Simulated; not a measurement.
Two members of one family (Series AlH2X), computed with an electronic-structure code in the gas phase. The two geometries come from different levels. Binding counts from free atoms in the multiplicity of their measured ground term, without zero-point energy. The structures are stationary points that may keep the symmetry of their start.

First: AlH2(NCO) (singlet, charge 0, r2SCAN-D4/def2-TZVP geometry).

```xyz
6

Al    1.136    0.329    0.364
H     1.636   -0.211    1.756
H     1.970    1.255   -0.596
N    -0.487   -0.144   -0.161
C    -1.589   -0.460   -0.510
O    -2.666   -0.769   -0.852
```

```
               level  HOMO (eV)  LUMO (eV)  gap (eV)  binding per atom (eV)
     PBE-D4/def2-SVP      -6.89      -2.41      4.48                   4.35
      B3LYP-D4/6-31G      -7.90      -2.02      5.88                   3.75
    PBE0-D4/def2-SVP      -8.25      -1.66      6.59                   4.17
r2SCAN0-D4/def2-TZVP      -8.56      -1.52      7.05                   4.02
  BHLYP-D4/def2-TZVP      -9.60      -0.98      8.62                   3.93
```

Second: AlH2(CCH) (singlet, charge 0, PBE-D4/def2-TZVP geometry).

```xyz
6

Al   -1.032   -0.079   -0.766
H    -2.410    0.523   -0.252
H    -0.880   -0.777   -2.186
C     0.502    0.039    0.369
C     1.481    0.114    1.098
H     2.340    0.181    1.737
```

Task: Estimate the same table for the second.

Result: 
| level | HOMO (eV) | LUMO (eV) | gap (eV) | binding per atom (eV) |
| --- | --- | --- | --- | --- |
| PBE-D4/def2-SVP | -6.73 | -2.62 | 4.11 | 3.82 |
| B3LYP-D4/6-31G | -7.54 | -2.06 | 5.48 | 3.58 |
| PBE0-D4/def2-SVP | -7.96 | -1.85 | 6.11 | 3.75 |
| r2SCAN0-D4/def2-TZVP | -8.18 | -1.71 | 6.48 | 3.68 |
| BHLYP-D4/def2-TZVP | -9.06 | -1.09 | 7.97 | 3.63 |

Run times: 14 timed runs behind this (inputs of 6 atoms) needed 0.45 to 8 s of wall time each (median 1.1 s), on 2 to 4 threads of AMD EPYC 7R13 or Arm Neoverse N1. Among them: PBE-D4/def2-SVP single point (2 runs), 0.45 to 0.5 s each on 2 to 4 threads; r2SCAN-D4/def2-TZVP relaxation, 8 s on 2 threads. Launch command of the longest: `dft run in.yaml --threads 2 --pin off --events-out ev --progress --plain --max-ram 32768MiB --backend cpu`. This isn't a like-for-like benchmark. The hosts were shared, so the times are rough. The program was a development build.
